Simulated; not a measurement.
Species: Bk+. Configuration: [Rn] 5f7 7s1 7p2 (not the ground configuration). Method: scalar-relativistic Kohn-Sham, PBEsol, spin-polarised, spherical densities, finite nucleus; open shells are filled with parallel spins first (spin-orbit coupling, left out, can overturn this in heavy ions); Fermi nuclear charge, rms radius 5.82 fm (estimated from 0.836 A^(1/3) + 0.57 fm); computed with a radial shooting solver on a logarithmic mesh with Libxc functionals.

Normalised radial functions P(r) = r R(r), r in bohr:

| r | 6p up | 6p down | 7p up |
|---|---|---|---|
| 0.0008348 | 0.0022 | 0.0021 | 0.0008 |
| 0.00115 | 0.0036 | 0.0035 | 0.0013 |
| 0.001583 | 0.0059 | 0.0057 | 0.0021 |
| 0.002198 | 0.0098 | 0.0096 | 0.0035 |
| 0.003027 | 0.0161 | 0.0157 | 0.0058 |
| 0.004168 | 0.0261 | 0.0254 | 0.0094 |
| 0.00574 | 0.0416 | 0.0405 | 0.0149 |
| 0.007905 | 0.0645 | 0.0628 | 0.0231 |
| 0.01089 | 0.0960 | 0.0935 | 0.0344 |
| 0.01499 | 0.1343 | 0.1307 | 0.0481 |
| 0.02065 | 0.1701 | 0.1656 | 0.0610 |
| 0.02866 | 0.1820 | 0.1771 | 0.0652 |
| 0.03947 | 0.1361 | 0.1325 | 0.0487 |
| 0.05435 | 0.0099 | 0.0096 | 0.0035 |
| 0.07485 | -0.1628 | -0.1585 | -0.0584 |
| 0.1031 | -0.2503 | -0.2436 | -0.0896 |
| 0.142 | -0.0985 | -0.0957 | -0.0348 |
| 0.1955 | 0.2273 | 0.2214 | 0.0820 |
| 0.2692 | 0.3305 | 0.3216 | 0.1174 |
| 0.3737 | -0.0693 | -0.0680 | -0.0282 |
| 0.5146 | -0.4957 | -0.4823 | -0.1768 |
| 0.7087 | -0.2623 | -0.2531 | -0.0777 |
| 0.976 | 0.4844 | 0.4733 | 0.1925 |
| 1.344 | 0.9400 | 0.9265 | 0.2822 |
| 1.851 | 0.7749 | 0.7836 | 0.0297 |
| 2.549 | 0.3618 | 0.3763 | -0.3662 |
| 3.51 | 0.0971 | 0.1037 | -0.5895 |
| 4.873 | 0.0122 | 0.0131 | -0.4676 |
| 6.711 | 0.0006 | 0.0007 | -0.2009 |
| 9.242 | 0.0000 | 0.0000 | -0.0456 |
| 12.73 | 0.0000 | 0.0000 | -0.0044 |

6p up: eigenvalue -42.516 eV, 4 radial nodes at r = 0.0554, 0.157, 0.359, 0.800 bohr, <r> = 1.59 bohr, 90 % of the charge inside 2.27 bohr. 6p down: eigenvalue -39.418 eV, 4 radial nodes at r = 0.0554, 0.157, 0.359, 0.799 bohr, <r> = 1.61 bohr, 90 % of the charge inside 2.31 bohr. 7p up: eigenvalue -8.538 eV, 5 radial nodes at r = 0.0554, 0.157, 0.357, 0.780, 1.90 bohr, <r> = 4.06 bohr, 90 % of the charge inside 5.76 bohr.

The run behind this took 0.37 s (wall time) on one thread (processor not recorded).
